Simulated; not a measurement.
Values are calculated unless marked as measured or tabulated.
All-electron atom: Cs in [Xe] 6s0.75 6p0.25 (fractional occupations, a model configuration).

Code: a radial shooting solver on a logarithmic mesh with Libxc functionals. Model: Dirac Kohn-Sham, LDA (Slater exchange, Perdew-Wang correlation), spin-unpolarised, spherical densities, point nucleus; open shells are shared between the two j in proportion to 2j + 1.

Energy parts (Ry):
| part | energy |
|---|---|
| total | -15568.3204 |
| kinetic | 16575.7216 |
| electron-nucleus | -37868.7484 |
| Hartree | 6097.6872 |
| exchange-correlation | -372.9808 |

Orbitals (lengths in bohr, moments of r in powers of bohr; <r^-3> diverges for s and p1/2):
| orbital | occ. | eigenvalue (Ry) | <r^-3> | <1/r> | <r^4> | small-component weight |
|---|---|---|---|---|---|---|
| 1s1/2 | 2 | -2626.377 | - | 59.35 | 2.252e-06 | 4.11e-02 |
| 2s1/2 | 2 | -411.9188 | - | 13.91 | 0.0003778 | 8.85e-03 |
| 2p1/2 | 2 | -387.7015 | - | 13.90 | 0.0002395 | 8.89e-03 |
| 2p3/2 | 4 | -361.8441 | 5919 | 12.73 | 0.0002917 | 8.41e-03 |
| 3s1/2 | 2 | -85.62064 | - | 4.981 | 0.01594 | 2.65e-03 |
| 3p1/2 | 2 | -75.48655 | - | 4.897 | 0.01502 | 2.60e-03 |
| 3p3/2 | 4 | -70.53375 | 1160 | 4.606 | 0.01747 | 2.47e-03 |
| 3d3/2 | 4 | -52.66120 | 187.8 | 4.468 | 0.01384 | 2.35e-03 |
| 3d5/2 | 6 | -51.60850 | 172.6 | 4.394 | 0.01451 | 2.31e-03 |
| 4s1/2 | 2 | -16.15564 | - | 2.038 | 0.4367 | 7.92e-04 |
| 4p1/2 | 2 | -12.51780 | - | 1.931 | 0.5296 | 7.29e-04 |
| 4p3/2 | 4 | -11.49870 | 239.1 | 1.835 | 0.6165 | 6.85e-04 |
| 4d3/2 | 4 | -5.57577 | 30.75 | 1.600 | 1.084 | 5.42e-04 |
| 4d5/2 | 6 | -5.40693 | 27.98 | 1.576 | 1.141 | 5.31e-04 |
| 5s1/2 | 2 | -1.99870 | - | 0.7613 | 17.52 | 1.56e-04 |
| 5p1/2 | 2 | -1.10866 | - | 0.6496 | 34.80 | 1.16e-04 |
| 5p3/2 | 4 | -0.98565 | 28.47 | 0.6151 | 42.68 | 1.05e-04 |
| 6s1/2 | 0.75 | -0.17613 | - | 0.2272 | 1954 | 1.47e-05 |
| 6p1/2 | 0.0833333 | -0.07363 | - | 0.1613 | 7397 | 7.04e-06 |
| 6p3/2 | 0.166667 | -0.06783 | 1.360 | 0.1545 | 8623 | 6.52e-06 |

The highest occupied level is 6p3/2 at -0.923 eV. Summed over all electrons, <r^2> = 95.40 bohr^2, which gives a Langevin (diamagnetic) susceptibility term of -75.6 x 10^-6 cm^3/mol. The density falls to 0.001 e/bohr^3 at r = 4.63 bohr.

The run behind this needed 0.22 s of wall time on one thread of Arm Neoverse N1. The host was shared, so the time is rough.
